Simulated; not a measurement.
Ba I, 56 electrons, occupied as [Xe] 6s2. Method: Dirac Kohn-Sham, LDA (Slater exchange, Perdew-Wang correlation), spin-unpolarised, spherical densities, finite nucleus; Fermi nuclear charge, rms radius 4.8378 fm; computed with a radial shooting solver on a logarithmic mesh with Libxc functionals.

Unscreened Slater integrals over Kohn-Sham orbitals (hartree). Large and small components are both included.

\begin{tabular}{lr}
integral & value \\ \hline
F0(6s1/2,6s1/2) & 0.19094 \\
F0(6s1/2,5p3/2) & 0.23835 \\
G1(6s1/2,5p3/2) & 0.018540 \\
F0(6s1/2,5p1/2) & 0.23947 \\
G1(6s1/2,5p1/2) & 0.016043 \\
F0(6s1/2,5s1/2) & 0.24232 \\
G0(6s1/2,5s1/2) & 0.0093660 \\
F0(5p3/2,5p3/2) & 0.46203 \\
F2(5p3/2,5p3/2) & 0.24773 \\
F0(5p3/2,5p1/2) & 0.47249 \\
G2(5p3/2,5p1/2) & 0.25194 \\
F0(5p3/2,5s1/2) & 0.49921 \\
G1(5p3/2,5s1/2) & 0.32771 \\
F0(5p1/2,5p1/2) & 0.48389 \\
F0(5p1/2,5s1/2) & 0.51321 \\
G1(5p1/2,5s1/2) & 0.34810 \\
F0(5s1/2,5s1/2) & 0.54975 \\
\end{tabular}

Cost: the run behind this took 0.15 s of wall time on one thread (processor not recorded).
